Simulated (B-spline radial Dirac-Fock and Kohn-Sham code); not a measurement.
## Subshell cross sections of Db³⁺, photon energy 1020 eV

System: Db³⁺ in the configuration 1s2 2s2 2p6 3s2 3p6 3d10 4s2 4p6 4d10 4f14 5s2 5p6 5d10 5f14 6s2 6p6 6d2 (predicted ground configuration).

Calculated with a radial B-spline solver, using independent-particle photoionisation in a Dirac-Hartree-Slater potential with a Latter tail, all multipoles, thresholds from Dirac-Fock ΔSCF. The asymmetry parameter β is from the dipole term alone. Kinetic energies are from the vacuum level. Open shells are spread statistically over j, without multiplet splitting.

The last column is dσ/dΩ = σ/(4π) · [1 − (β/2) P₂(cos θ)] at θ = 90° from the beam of unpolarised light.

```
  subshell  electrons  binding (eV)  kinetic (eV)  σ (kb)     β  dσ/dΩ (kb/sr)
N6 (4f5/2)          6         785.7         234.3    1290  0.38            113
N7 (4f7/2)          8         761.7         258.3       ?     ?              ?
   O1 (5s)          2         608.3         411.7    19.1  0.49           1.70
O2 (5p1/2)          2         512.8         507.2    12.3  0.01          0.981
O3 (5p3/2)          4         379.9         640.1    76.8  0.50           6.88
O4 (5d3/2)          4         239.5         780.5    74.5  0.25           6.31
O5 (5d5/2)          6         219.8         800.2     121  0.83           11.6
O6 (5f5/2)          6         58.69         961.3     131  0.81           12.6
O7 (5f7/2)          8         55.45         964.6     169  0.86           16.3
   P1 (6s)          2         122.1         897.9    5.05  0.84          0.486
P2 (6p1/2)          2         89.41         930.6    2.91  0.37          0.253
P3 (6p3/2)          4         65.17         954.8    13.7  0.76           1.30
P4 (6d3/2)        0.8         32.18         987.8    1.60  0.47          0.142
P5 (6d5/2)        1.2         30.98         989.0    2.47  1.00          0.245
```

**Question.** What are σ and β for N7 (4f7/2)?

**Answer.** σ = 1700 kb, the largest of all subshells and 47 % of the total, and β = 0.38, which gives dσ/dΩ = 148 kb/sr.
